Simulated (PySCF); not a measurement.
## How good is the calculation?

Numbering as in the mapped SMILES `[CH3:1][c:2]1[cH:3][cH:4][cH:5][n:6][cH:7]1`; H(Xn) means a hydrogen on atom n.

Published estimates (parent shift plus substituent increments) and measurements: δ 13C C7 151.1; C5 147.5; C3 135.9; C2 132.6; C4 122.8; δ 1H H(C7) 8.44; H(C5) 8.42; H(C3) 7.46; H(C4) 7.18 ppm (estimated from measurements, as parent shift plus tabulated substituent increment; solution, not stated per compound (mostly CDCl3 or CCl4); Pretsch, Buehlmann, Badertscher, Structure Determination of Organic Compounds, 4th ed. (2009)).

Method: coordinates at the PBE0-D3(BJ)/def2-SVP level, shielding tensors at HF/pcSseg-2 (GIAO), in PySCF (rapidly exchanging positions averaged, no solvent model, one conformer, no relativistic terms).

(1) How close does the calculation come?

(2) How far are the unscaled 13C shifts from the references?

(3) How far are the unscaled 1H shifts from the references?

Answers

(1) 
Reference values: estimated from measurements, as parent shift plus tabulated substituent increment (solution, not stated per compound (mostly CDCl3 or CCl4); Pretsch, Buehlmann, Badertscher, Structure Determination of Organic Compounds, 4th ed. (2009)).
```json
{"atoms": "C7", "quantity": "δ 13C", "reference": "151.1", "computed": "162.9"}
{"atoms": "C5", "quantity": "δ 13C", "reference": "147.5", "computed": "159.4"}
{"atoms": "C3", "quantity": "δ 13C", "reference": "135.9", "computed": "149.4"}
{"atoms": "C2", "quantity": "δ 13C", "reference": "132.6", "computed": "139.9"}
{"atoms": "C4", "quantity": "δ 13C", "reference": "122.8", "computed": "129.2"}
{"atoms": "H(C7)", "quantity": "δ 1H", "reference": "8.44", "computed": "8.81"}
{"atoms": "H(C5)", "quantity": "δ 1H", "reference": "8.42", "computed": "8.69"}
{"atoms": "H(C3)", "quantity": "δ 1H", "reference": "7.46", "computed": "7.85"}
{"atoms": "H(C4)", "quantity": "δ 1H", "reference": "7.18", "computed": "7.25"}
```

Computed shifts are σ(ref) − σ with the named reference compound (TMS for H and C) calculated as an isolated molecule at the same level.

(2) Mean signed difference +10.18 ppm, mean absolute 10.18 ppm over 5 comparisons; the largest is +13.5 ppm at C3 (aromatic CH).

(3) Mean signed difference +0.28 ppm, mean absolute 0.28 ppm over 4 comparisons; the largest is +0.39 ppm at H(C3) (hydrogen on an aromatic CH).

Cost: the HF/pcSseg-2 NMR shielding run behind this (14 atoms in its input) took 38 s on one thread of Arm Neoverse V1, with a peak memory of 1.5 GiB. The host was shared with other jobs, which can slow a run.
